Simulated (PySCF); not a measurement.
Molecule: `InChI=1S/C3H10O2Si/c1-3(2)5-6-4/h3-4H,6H2,1-2H3`.

Mapped SMILES: `[CH3:1][CH:2]([CH3:3])[O:4][SiH2:5][OH:6]` (H(Xn): hydrogen on atom n).

Geometry PBE0-D3(BJ)/def2-SVP throughout; GIAO in PySCF 2.14.0 with density-fitted response routines, gas phase, one conformer, non-relativistic; equivalent atoms averaged; functional PBE0.

Q: How do the shifts δ (against TMS, H2O at the same level) depend on the basis set? (ppm; last column core-seconds on shared hosts with different chips, so compare them loosely)

A: 
| basis set | functions | C2 | C1/C3 | O6 | O4 | Si5 | H(Si5) | H(C2) | H(C1)/H(C3) | H(O6) | core-s |
| --- | --- | --- | --- | --- | --- | --- | --- | --- | --- | --- | --- |
| STO-3G | 44 | 58.8 | 21.9 | -62.6 | -67.5 | -17.6 | 2.61 | 1.20 | 0.79 | -2.82 | 6.9 |
| 6-31G | 78 | 66.6 | 27.8 | 23.9 | 61.6 | 15.4 | 5.43 | 3.93 | 1.38 | 0.76 | 13 |
| 6-31G* | 108 | 64.1 | 26.4 | 39.3 | 72.9 | -2.4 | 5.26 | 4.19 | 1.13 | 1.28 | 17 |
| def2-SVP | 138 | 64.6 | 26.1 | 49.3 | 88.6 | -31.5 | 4.87 | 3.83 | 1.02 | 1.18 | 24 |
| pcSseg-1 | 159 | 69.1 | 27.6 | 51.7 | 96.7 | -22.6 | 4.84 | 3.86 | 1.16 | 1.48 | 40 |
| 6-311+G(2d,p) | 230 | 68.4 | 26.6 | 49.4 | 96.3 | -23.2 | 5.24 | 4.17 | 1.11 | 0.86 | 51 |
| def2-TZVP | 252 | 69.9 | 27.2 | 55.5 | 103.1 | -26.0 | 5.24 | 4.16 | 1.10 | 1.05 | 64 |

Q: Which nucleus moves most, in ppm?

A: O4 (oxygen bonded to C, Si): from -67.5 ppm with STO-3G to 103.1 ppm with def2-TZVP. The smallest spread is 0.59 ppm, at H(C1)/H(C3). Proton shifts span only some 12 ppm, so a few tenths of a ppm matter as much there as several ppm in carbon.

Q: Taking the largest basis, def2-TZVP (252 functions), as the yardstick, rank the others by their worst heavy-atom deviation.

A: pcSseg-1 6.4 ppm (159 functions), 6-311+G(2d,p) 6.8 ppm (230 functions), def2-SVP 14.5 ppm (138 functions), 6-31G* 30.2 ppm (108 functions), 6-31G 41.5 ppm (78 functions), STO-3G 170.6 ppm (44 functions).

A small basis that lands close on one nucleus may do so by chance; judge by the trend and by all nuclei.

Hardware for the timed runs behind this: one thread of Arm Neoverse N1 (where recorded). Some machines were shared with other jobs.
